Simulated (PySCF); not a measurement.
A GIAO shielding run with PySCF (density fitting, scalar relativity only through the core potential, gas phase) on `[H][In]([H])([H])<-[N](C)(C)C`, C3H12InN:

```
$ OMP_NUM_THREADS=1 python probes_run.py task.json out

{"job": {"kind": "nmr", "xc": "KT2", "basis": {"default": "pcSseg-1", "In": "def2-TZVP"}, "pop": false}, "charge": 0, "multiplicity": 1}
In     0.129256     0.024721    -2.173197
N     -0.016810    -0.003162     0.227187
C      0.605623     1.219391     0.725144
C     -1.427944    -0.058448     0.595037
C      0.694909    -1.184154     0.705221
H      0.574110     1.265614     1.830802
H      0.080197     2.094879     0.318615
H      1.653545     1.261715     0.396963
H     -1.953409     0.813422     0.180984
H     -1.884032    -0.967300     0.178283
H     -1.557241    -0.065416     1.694534
H      0.235628    -2.089441     0.284382
H      1.742870    -1.143680     0.376690
H      0.669397    -1.250019     1.810060
H      1.869531     0.136554    -2.253476
H     -0.818381     1.472455    -2.404719
H     -0.625787    -1.527733    -2.432250
```

Hardware: 1 thread of an Arm Neoverse N1, shared host.

(1) How large is the calculation?

(2) How long does it take, and how much memory does it need?

(3) And these other runs on the same molecule and hardware: GIAO shielding at PBE0/pcSseg-1 (def2-TZVP on In)?

Results:

(1) 58 electrons, 178 basis functions and 894 auxiliary functions.

(2) 53 s of wall time, with 15 SCF cycles; peak memory 1.1 GiB. Times on a shared host scatter by some tens of per cent.

(3) PBE0/pcSseg-1 (def2-TZVP on In): 178 functions, 44 s.
